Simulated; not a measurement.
Consider the redistribution: `BB[SiH2]F` + `[OH][Ge][Br]` → `BB[SiH2]O` + `[F][Ge][Br]`.

Gas-phase electronic energies from the program, PBE0-D4/def2-TZVP geometries. CCSD(T)/CBS adds triple-zeta CCSD(T) − MP2 to the extrapolated MP2 energy (def2 sets, frozen cores). DFT in def2-TZVPP. For Br, Ge outer-core shells are correlated without core-valence functions, which leaves a few kJ/mol of doubt a bond. Scalar relativity is left out up to krypton. Each species was taken in one conformer, which may not be the lowest. Close contacts that the SMILES don't draw, and that count in the energies: H···B 1.34 Å in `BB[SiH2]O`.

```
       species  BLYP-D4 energy (Eh)
   `BB[SiH2]F`           -442.07353
`[OH][Ge][Br]`          -4727.18724
   `BB[SiH2]O`           -418.02346
 `[F][Ge][Br]`          -4751.22835
```

Problem. Work out ΔE.

Solution. ΔE = (-418.02346) + (-4751.22835) − (-442.07353) − (-4727.18724) = 0.00896 Eh = +23.5 kJ/mol. CCSD(T)/CBS gives +10.6 kJ/mol.

Largest T1 diagnostic among the species: 0.014.

Leaving LDA and LC-ωPBE aside and taking each functional with its dispersion term where it has one, the values, not all of them listed here, spread over 50.9 kJ/mol, from PBE-D4 to BHLYP-D4. LDA lies −27.6 kJ/mol from PBE without D4. From BLYP to BHLYP (50 % exact exchange), in def2-TZVPP and without D4, ΔE moves by +18.4 kJ/mol.

Wall-clock times of runs on species here (3 to 10 atoms): BLYP-D4/def2-TZVPP single point (4 runs), 0.65 to 2.5 s each; PBE0-D4/def2-TZVP vibrational analysis (4 runs), 14 s to 1.9 min each. They ran on 2 to 4 threads of Arm Neoverse V1 or Arm Neoverse V2 (where recorded). Some hosts were shared, so the times are rough. The program was a development build.
